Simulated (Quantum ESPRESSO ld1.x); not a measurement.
Problem. U LXXXIV, 9 electrons, occupied as [He] 2s2 2p5 (the NIST ground configuration). All-electron calculation, scalar-relativistic Kohn-Sham, LDA (Slater exchange, Perdew-Zunger correlation), spin-polarised, spherical densities, point nucleus; open shells are filled with parallel spins first. Program: ld1.x of Quantum ESPRESSO 7.5. Some entries of the table are withheld. Estimate them.

orbital,occ.,eigenvalue (hartree),<r^2> (bohr^2)
1s up,1,-4599.58,0.0002608
1s down,1,-4598.77,0.0002607
2s up,1,-1108.67,0.003769
2s down,1,-1107.52,0.003772
2p up,3,(1),(2)
2p down,2,(3),(4)

Solution. 
(1) 2p up eigenvalue (hartree): -975.819
(2) 2p up <r^2> (bohr^2): 0.003323
(3) 2p down eigenvalue (hartree): -974.516
(4) 2p down <r^2> (bohr^2): 0.003327

The calculation behind this took 0.55 s on one thread (processor not recorded).
